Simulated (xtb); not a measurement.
C₂H₂N₃, charge -1, singlet, from a rough starting geometry (a state made from the parent by changing its charge); GFN2-xTB in xtb 6.7.1.

Input for xtb:
```
$ xtb mol.xyz --gfn 2 --chrg -1 --opt vtight --json

# file mol.xyz
7

C      1.04529978     0.12132955    -0.23196937
N      0.09955327     1.07034892     0.10902645
C     -1.01155787     0.19707644     0.23525920
N     -0.73467011    -1.09134338    -0.00640137
N      0.64680417    -1.13771136    -0.25722795
H      2.07406094     0.35144395    -0.33555718
H     -1.99436774     0.56403229     0.39361476
```

What the program printed (banner, timings and long lists left out):

```
   ID    Z sym.   atoms
    1    6 C      1, 3
    2    7 N      2, 4, 5
    3    1 H      6, 7

           -------------------------------------------------
          |                Calculation Setup                |
           -------------------------------------------------

           -------------------------------------------------
          |                 G F N 2 - x T B                 |
           -------------------------------------------------

          ...................................................
          :                      SETUP                      :
          :.................................................:
          :  # basis functions                  22          :
          :  # atomic orbitals                  22          :
          :  # shells                           12          :
          :  # electrons                        26          :
          :  max. iterations                   250          :
          :  Hamiltonian                  GFN2-xTB          :
          :  restarted?                      false          :
          :  GBSA solvation                  false          :
          :  PC potential                    false          :
          :  electronic temp.          300.0000000     K    :
          :  accuracy                    1.0000000          :
          :  -> integral cutoff          0.2500000E+02      :
          :  -> integral neglect         0.1000000E-07      :
          :  -> SCF convergence          0.1000000E-05 Eh   :
          :  -> wf. convergence          0.1000000E-03 e    :
          :  Broyden damping             0.4000000          :
          :  net charge                         -1          :
          :  unpaired electrons                  0          :
          ...................................................

 iter      E             dE          RMSdq      gap      omega  full diag
   1    -14.3853640 -0.143854E+02  0.389E+00    4.92       0.0  T
   2    -14.3877513 -0.238732E-02  0.248E+00    4.91       1.0  T
   3    -14.3848014  0.294985E-02  0.835E-01    4.57       1.0  T
   4    -14.3889106 -0.410916E-02  0.146E-01    4.66       1.0  T
   5    -14.3889298 -0.191833E-04  0.527E-02    4.65       1.0  T
   6    -14.3889393 -0.952722E-05  0.164E-02    4.65       2.3  T
   7    -14.3889395 -0.157550E-06  0.687E-03    4.65       5.5  T
   8    -14.3889396 -0.128794E-06  0.103E-03    4.65      36.8  T
   9    -14.3889396 -0.367514E-08  0.266E-04    4.65     142.0  T
  10    -14.3889396  0.614797E-11  0.106E-04    4.65     357.2  T

   *** convergence criteria satisfied after 10 iterations ***

         :::::::::::::::::::::::::::::::::::::::::::::::::::::
         ::                     SUMMARY                     ::
         :::::::::::::::::::::::::::::::::::::::::::::::::::::
         :: total energy             -14.251700620139 Eh    ::
         :: gradient norm              0.113128553436 Eh/a0 ::
         :: HOMO-LUMO gap              4.649474269384 eV    ::
         ::.................................................::
         :: SCC energy               -14.388939395383 Eh    ::
         :: -> isotropic ES            0.157405785283 Eh    ::
         :: -> anisotropic ES         -0.001679459123 Eh    ::
         :: -> anisotropic XC          0.016355329806 Eh    ::
         :: -> dispersion             -0.004665425934 Eh    ::
         :: repulsion energy           0.137238775244 Eh    ::
         :: add. restraining           0.000000000000 Eh    ::
         :: total charge              -1.000000000000 e     ::
         :::::::::::::::::::::::::::::::::::::::::::::::::::::

      -----------------------------------------------------------
     |                   =====================                   |
     |                        A N C O P T                        |
     |                   =====================                   |
     |               Approximate Normal Coordinate               |
     |                Rational Function Optimizer                |
      -----------------------------------------------------------
      -----------------------------------------------------------
     |                   =====================                   |
     |                        A N C O P T                        |
     |                   =====================                   |
     |               Approximate Normal Coordinate               |
     |                Rational Function Optimizer                |
      -----------------------------------------------------------

          ...................................................
          :                      SETUP                      :
          :.................................................:
          :   optimization level         verytight          :
          :   max. optcycles                   200          :
          :   ANC micro-cycles                  20          :
          :   degrees of freedom                15          :
          :.................................................:
          :   RF solver                   davidson          :
          :   write xtbopt.log                true          :
          :   linear?                        false          :
          :   energy convergence         0.1000000E-06 Eh   :
          :   grad. convergence          0.2000000E-03 Eh/α :
          :   maxmium RF displ.          1.0000000          :
          :   Hlow (freq-cutoff)         0.1000000E-01      :
          :   Hmax (freq-cutoff)         5.0000000          :
          :   S6 in model hess.         20.0000000          :
          ...................................................

generating ANC from exact Hessian ...
Using Lindh-Hessian (1995)
 Shifting diagonal of input Hessian by    0.0000000000000000
 Lowest  eigenvalues of input Hessian
    0.000000    0.000000    0.000000    0.000000    0.000000    0.000000
[...]
 * total energy  :   -14.2517006 Eh     change       -0.1902301E-10 Eh
 * total energy  :   -14.2599154 Eh     change       -0.8214826E-02 Eh
 * total energy  :   -14.2606939 Eh     change       -0.7784874E-03 Eh
 * total energy  :   -14.2612996 Eh     change       -0.6056905E-03 Eh
 * total energy  :   -14.2613302 Eh     change       -0.3060044E-04 Eh
 * total energy  :   -14.2613406 Eh     change       -0.1035242E-04 Eh
 * total energy  :   -14.2613392 Eh     change        0.1398155E-05 Eh
 * total energy  :   -14.2613438 Eh     change       -0.4661581E-05 Eh
 * total energy  :   -14.2613439 Eh     change       -0.5383890E-07 Eh
   *** GEOMETRY OPTIMIZATION CONVERGED AFTER 9 ITERATIONS ***
[...]
          ...................................................

 iter      E             dE          RMSdq      gap      omega  full diag
   1    -14.4163897 -0.144164E+02  0.305E-05    4.95       0.0  T
   2    -14.4163897 -0.161648E-12  0.167E-05    4.95    2266.2  T
   3    -14.4163897 -0.710543E-14  0.328E-06    4.95   11510.9  T

   *** convergence criteria satisfied after 3 iterations ***

         :::::::::::::::::::::::::::::::::::::::::::::::::::::
         ::                     SUMMARY                     ::
         :::::::::::::::::::::::::::::::::::::::::::::::::::::
         :: total energy             -14.261343893788 Eh    ::
         :: gradient norm              0.000122678793 Eh/a0 ::
         :: HOMO-LUMO gap              4.945562218344 eV    ::
         ::.................................................::
         :: SCC energy               -14.416389553167 Eh    ::
         :: -> isotropic ES            0.157348539765 Eh    ::
         :: -> anisotropic ES         -0.002902019218 Eh    ::
         :: -> anisotropic XC          0.017229379964 Eh    ::
         :: -> dispersion             -0.004671125083 Eh    ::
         :: repulsion energy           0.155045659378 Eh    ::
         :: add. restraining           0.000000000000 Eh    ::
         :: total charge              -1.000000000000 e     ::
         :::::::::::::::::::::::::::::::::::::::::::::::::::::

           -------------------------------------------------
          |                Property Printout                |
           -------------------------------------------------

    * Orbital Energies and Occupations

         #    Occupation            Energy/Eh            Energy/eV
      -------------------------------------------------------------
         1        2.0000           -0.4468039             -12.1582
         2        2.0000           -0.3933352             -10.7032
         3        2.0000           -0.3910248             -10.6403
         4        2.0000           -0.3469328              -9.4405
         5        2.0000           -0.3339040              -9.0860
         6        2.0000           -0.2932014              -7.9784
         7        2.0000           -0.2929523              -7.9716
         8        2.0000           -0.2528771              -6.8811
         9        2.0000           -0.2010754              -5.4715
        10        2.0000           -0.1928587              -5.2480
        11        2.0000           -0.1734313              -4.7193
        12        2.0000           -0.1540025              -4.1906
        13        2.0000           -0.1513393              -4.1182 (HOMO)
        14                          0.0304068               0.8274 (LUMO)
        15                          0.0424114               1.1541
        16                          0.3053187               8.3081
        17                          0.3338417               9.0843
        18                          0.4200118              11.4291
        19                          0.5118145              13.9272
        20                          0.5974137              16.2565
        21                          0.6474351              17.6176
        22                          0.7020227              19.1030
      -------------------------------------------------------------
                  HL-Gap            0.1817461 Eh            4.9456 eV
             Fermi-level           -0.0604662 Eh           -1.6454 eV

     #   Z          covCN         q      C6AA      α(0)
     1   6 C        3.262     0.119    24.292     7.960
     2   7 N        1.870    -0.426    32.114     8.400
     3   6 C        3.262     0.119    24.292     7.961
     4   7 N        2.061    -0.321    29.039     7.994
     5   7 N        2.061    -0.321    29.039     7.994
     6   1 H        0.925    -0.085     5.073     3.522
     7   1 H        0.925    -0.085     5.073     3.522

 Mol. C6AA /au·bohr⁶  :        947.094834
 Mol. C8AA /au·bohr⁸  :      21249.863158
 Mol. α(0) /au        :         47.352925

Wiberg/Mayer (AO) data.
largest (>0.10) Wiberg bond orders for each atom

 ---------------------------------------------------------------------------
     #   Z sym  total        # sym  WBO       # sym  WBO       # sym  WBO
 ---------------------------------------------------------------------------
     1   6 C    3.966 --     5 N    1.510     2 N    1.369     6 H    0.958
     2   7 N    2.949 --     1 C    1.369     3 C    1.369     5 N    0.101
                             4 N    0.101
     3   6 C    3.966 --     4 N    1.510     2 N    1.369     7 H    0.958
     4   7 N    2.962 --     3 C    1.510     5 N    1.251     2 N    0.101
     5   7 N    2.962 --     1 C    1.510     4 N    1.251     2 N    0.101
     6   1 H    0.993 --     1 C    0.958
     7   1 H    0.993 --     3 C    0.958
 ---------------------------------------------------------------------------

Topologies differ in total number of bonds
Writing topology from bond orders to xtbtopo.mol

molecular dipole:
                 x           y           z       tot (Debye)
 q only:       -0.004       0.440       0.074
   full:        0.020       0.793       0.111       2.037
molecular quadrupole (traceless):
                xx          xy          yy          xz          yz          zz
 q only:       -0.343      -0.238      -3.086       0.701      -0.763       3.429
  q+dip:        1.907      -0.562      -6.376       0.443      -1.226       4.470
   full:        1.883      -0.643      -7.326       0.627      -1.444       5.443

optimized geometry written to: xtbopt.xyz

           -------------------------------------------------
          | TOTAL ENERGY              -14.261343893788 Eh   |
          | GRADIENT NORM               0.000122678793 Eh/α |
          | HOMO-LUMO GAP               4.945562218344 eV   |
           -------------------------------------------------

normal termination of xtb
```
